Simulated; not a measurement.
All-electron atom: Pa51+ in [Kr] 4d4. All-electron calculation, scalar-relativistic Kohn-Sham, PBE, spin-unpolarised, spherical densities, point nucleus. Program: a radial shooting solver on a logarithmic mesh with Libxc functionals.

Radial electron density D(r) = 4 pi r^2 rho(r):

r (bohr)   D(r) (e/bohr)
0.0006217          11.12
0.0007009          13.10
0.0007903          15.42
0.000891           18.10
0.0009966          20.98
0.001124           24.51
0.001267           28.55
0.001429           33.14
0.001611           38.32
0.001816           44.12
0.002048           50.54
0.002309           57.59
0.002603           65.22
0.002911           72.79
0.003283           81.27
0.003701           89.95
0.004173           98.60
0.004705           106.9
0.005305           114.6
0.005981           121.2
0.006744           126.3
0.007604           129.7
0.008505           131.1
0.009589           130.6
0.01081            128.2
0.01219            124.6
0.01374            120.4
0.0155             116.9
0.01747            115.4
0.0197             117.1
0.02221            122.8
0.02484            131.8
0.02801            144.3
0.03158            157.9
0.03561            169.7
0.04015            176.5
0.04527            176.2
0.05104            168.6
0.05755            156.1
0.06489            143.3
0.07258            135.8
0.08183            136.0
0.09226            144.3
0.104              155.6
0.1173             161.7
0.1322             155.4
0.1491             135.3
0.1681             106.9
0.1895             80.36
0.212              64.84
0.239              59.59
0.2695             60.43
0.3039             58.93
0.3426             50.24
0.3863             35.84
0.4356             20.93
0.4911             9.850
0.5537             3.673
0.6193             1.164
0.6983            0.2591
0.7873           0.04238
0.8877          0.004926
1.001          0.0003918

D(r) has 4 maxima, at r = 0.00878, 0.0425, 0.118, 0.278 bohr, and minima at 0.0175, 0.0768, 0.243 bohr, inside which lie 1.83, 10.85, 29.51 electrons.

Cost: the run behind this needed 0.12 s of wall time on one thread (processor not recorded).
